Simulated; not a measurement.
Values are calculated unless marked as measured or tabulated.
Fractional charge and spin in the 7p shell of tennessine: the spin-up occupation runs from 2 to 3 and the spin-down occupation from 1 to 2; the fullest corner is Ts, [Rn] 5f14 6d10 7s2 7p(up 3, down 2). Code: a radial shooting solver on a logarithmic mesh with Libxc functionals. Model: scalar-relativistic Kohn-Sham, LDA (Slater exchange, Perdew-Wang correlation), spin-polarised, spherical densities, finite nucleus; Fermi nuclear charge, rms radius of each element as measured or else 0.836 A^(1/3) + 0.57 fm. Energy (eV) minus the two flat planes that join the four corners (they meet along the diagonal where the two added fractions sum to one electron); zero is where a piecewise linear energy would lie.

| down \ up | 2 | 2.5 | 3 |
|---|---|---|---|
| 1 | 0.000 | -0.983 | 0.000 |
| 1.5 | -0.965 | 0.126 | -0.868 |
| 2 | 0.000 | -0.886 | 0.000 |

Corners above the fullest one (they belong to Ts+ and the next ion): (up 3, down 1) 9.535 eV, (up 2, down 2) 10.034 eV, (up 2, down 1) 27.488 eV. With half an added electron in each spin the energy lies 0.126 eV from the planes, and with half an added electron in spin up alone -0.983 eV. The planes are only a guide here: the flat-plane condition holds for ground states with one frontier orbital, while this shell is degenerate and averaged over m.

Timing: 9 timed runs behind this took 0.34 to 0.37 s of wall time each (median 0.35 s), on one thread of Arm Neoverse V2. The hosts were shared, so the times are rough.
